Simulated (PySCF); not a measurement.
Isomers of C4H10O2Si. Theory: PBE0-D3(BJ)/def2-SVP geometry optimisation, gas phase (PySCF 2.14.0). Energies are electronic, without zero-point or thermal terms, for one conformer each. No frequencies were run at this level. Point groups hold within 0.08 Å.

Task: Rank from lowest to highest electronic energy at this level (kcal/mol).
A. SiHMe2(OAc) (`[SiH](C)(OC(=O)C)C`)
B. `[CH3:1][Si:2]([CH3:3])([CH3:4])[O:5][CH:6]=[O:7]` with Si2–O5–C6–O7 0°

Result: B (0.0), A (3.7).

| SMILES | E (Eh) | E rel (kcal/mol) | dipole (D) | point group | A, B, C (MHz) |
| --- | --- | --- | --- | --- | --- |
| C[Si](C)(C)OC=O | -597.69487 | 0.0 | 2.09 | – | 2933, 1561, 1522 |
| [H][Si](C)(C)OC(C)=O | -597.68895 | 3.7 | 2.11 | C1 | 3755, 1367, 1113 |

Task: How do the relative energies change in single points at PBE0/pcSseg-1 (no added dispersion term) on the same geometries?

Result: 
| SMILES | PBE0-D3(BJ)/def2-SVP (kcal/mol) | PBE0/pcSseg-1 (kcal/mol) | shift |
| --- | --- | --- | --- |
| C[Si](C)(C)OC=O | 0.0 | 0.0 | 0.0 |
| [H][Si](C)(C)OC(C)=O | 3.7 | 3.6 | -0.1 |

Each column counts from its own lowest isomer. The order is unchanged; the largest shift is 0.1 kcal/mol.

Task: As an exercise, what shares would exp(−E/RT) give at 500 K from these electronic energies alone (no entropy, no degeneracies)?

Result: RT = 0.994 kcal/mol: C[Si](C)(C)OC=O 97.7 %, [H][Si](C)(C)OC(C)=O 2.3 %.

Wall time of the runs with 17 atoms in the input: PBE0/pcSseg-1 NMR shielding (2 runs), 21 to 45 s each; PBE0-D3(BJ)/def2-SVP geometry optimisation (2 runs), 86 s to 2.2 min each. They ran on one thread of AMD EPYC (where recorded). This isn't a like-for-like benchmark. Some hosts were shared with other jobs, which can slow a run.
